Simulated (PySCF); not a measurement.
C$_{3}$H$_{6}$AlCl$_{2}$N, singlet, geometry from GFN2-xTB (such geometries of metal compounds can be far from the true shape), with bond 6-4 at 2.4 times its length.

Input for PySCF:
```python
from pyscf import gto, scf, mcscf
import numpy

mol = gto.M(
    atom='''
Al    0.40392109   -0.77169762   -0.15282462
Cl    1.57509621    0.40117619   -1.37931327
Cl    0.82561230   -0.64075603    1.86115191
C    -0.37703854   -2.45192452   -0.87499106
H    -0.79703680   -2.31521385   -1.87401777
H    -2.30306494   -3.38050859    0.64174997
H     0.35120726   -3.26270408   -0.96445009
C    -2.47755627    2.68582896    0.28195963
C    -1.78511213    1.46430355    0.05497070
N    -1.23511609    0.47639425   -0.13113934
H    -3.53666936    2.55959658    0.05802902
H    -2.05891354    3.46079771   -0.36032182
H    -2.35800286    2.97727699    1.32557894
''',
    basis='sto-3g',
    verbose=4,
)

mf = scf.RHF(mol)
mf.kernel()
mc = mcscf.CASSCF(mf, 6, 6)
mc.fix_spin_(ss=0.0)
mc.kernel()
occ = numpy.linalg.eigvalsh(mc.fcisolver.make_rdm1(mc.ci, mc.ncas, mc.nelecas))[::-1]
ss = mc.fcisolver.spin_square(mc.ci, mc.ncas, mc.nelecas)[0]
print('natural occupations', occ.round(4), ' <S^2>', round(ss, 4))
```

Task: What is the computed SCF-reference HOMO-LUMO gap (CASSCF(6,6)/STO-3G (PySCF))?

Result: 7.97 eV

Task: Predict the number of basis functions from CASSCF(6,6)/STO-3G.

Result: 53

Task: Give the SCF-reference Mulliken (on the basis functions themselves) charges in atom order at the level CASSCF(6,6)/STO-3G.

Result: Al1 1.20, Cl2 -0.51, Cl3 -0.52, C4 -0.28, H5 0.04, H6 -0.14, H7 0.04, C8 -0.20, C9 0.23, N10 -0.26, H11 0.13, H12 0.13, H13 0.13

Task: Give the natural occupations of the active orbitals at the level CASSCF(6,6)/STO-3G.

Result: 1.98, 1.97, 1.31, 0.69, 0.03, 0.02

Task: Predict the SCF-reference dipole moment from CASSCF(6,6)/STO-3G.

Result: 7.28 D
